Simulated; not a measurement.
Reactions of CH3FOSeSi (`FC1([SeH])O[SiH2]1`).

Program: an electronic-structure code. Geometries: PBE0-D4/def2-TZVP. ΔE: electronic, gas phase. CCSD(T)/CBS adds triple-zeta CCSD(T) − MP2 to the extrapolated MP2 energy (def2 sets, frozen cores). This one scheme is used for every species. DFT in def2-TZVPP. B3LYP here is the variant with VWN-RPA as its local correlation; programs differ in this. For Se outer-core shells are correlated without core-valence functions, which leaves a few kJ/mol of doubt a bond. Scalar relativity is left out up to krypton. Each species was taken in one conformer, which may not be the lowest.

```csv
reaction,CCSD(T)/CBS(def2) (eV)
`FC1([SeH])O[SiH2]1` + `C=CBCl` → `C=CB[SeH]` + `FC1(Cl)O[SiH2]1`,?
`FC1([SeH])O[SiH2]1` + `O[SiH2][SiH2]CCl` → `O[SiH2][SiH2][SeH]` + `FC1(CCl)O[SiH2]1`,-1.05
`FC1([SeH])O[SiH2]1` + acetaldehyde → `CC(=O)[SeH]` + `FC1O[SiH2]1`,-0.38
`FC1([SeH])O[SiH2]1` + `N=C=CF` → `N=C=C(F)[SeH]` + `FC1O[SiH2]1`,?
`FC1([SeH])O[SiH2]1` + `[SiH3]P` → `P[SiH2][SeH]` + `FC1O[SiH2]1`,-1.10
`FC1([SeH])O[SiH2]1` + SiH₄ → `FC1([SiH3])O[SiH2]1` + H₂Se,-0.30
`FC1([SeH])O[SiH2]1` + `C[SiH2]F` → `C[SiH](F)[SeH]` + `FC1O[SiH2]1`,-1.16
`FC1([SeH])O[SiH2]1` + `N[SiH2][SiH3]` → `N[SiH2][SiH2][SeH]` + `FC1O[SiH2]1`,-1.13
`FC1([SeH])O[SiH2]1` + `CSC` → `CSC[SeH]` + `FC1O[SiH2]1`,?
```

(1) Fill in the missing values. (Best estimate.)

Largest T1 diagnostic: 0.015, for `FC1([SiH3])O[SiH2]1`.

Answers

(1) Computed: `FC1([SeH])O[SiH2]1` + `C=CBCl` → `C=CB[SeH]` + `FC1(Cl)O[SiH2]1`: +0.22 eV; `FC1([SeH])O[SiH2]1` + `N=C=CF` → `N=C=C(F)[SeH]` + `FC1O[SiH2]1`: -0.03 eV; `FC1([SeH])O[SiH2]1` + `CSC` → `CSC[SeH]` + `FC1O[SiH2]1`: 0.00 eV.

Wall-clock times of runs on species here (3 to 12 atoms): PBE0-D4/def2-TZVPP single point (23 runs), 0.45 to 7.5 s each on 2 to 4 threads; CCSD(T)/def2-TZVPP single point (23 runs), 1 s to 4.5 min each on 2 to 4 threads, plus one NVIDIA H100 GPU for 2 of the runs. They ran on various AMD EPYC, Arm Neoverse and Intel Xeon processors (where recorded). Some hosts and some GPUs were shared, and the program was a development build.
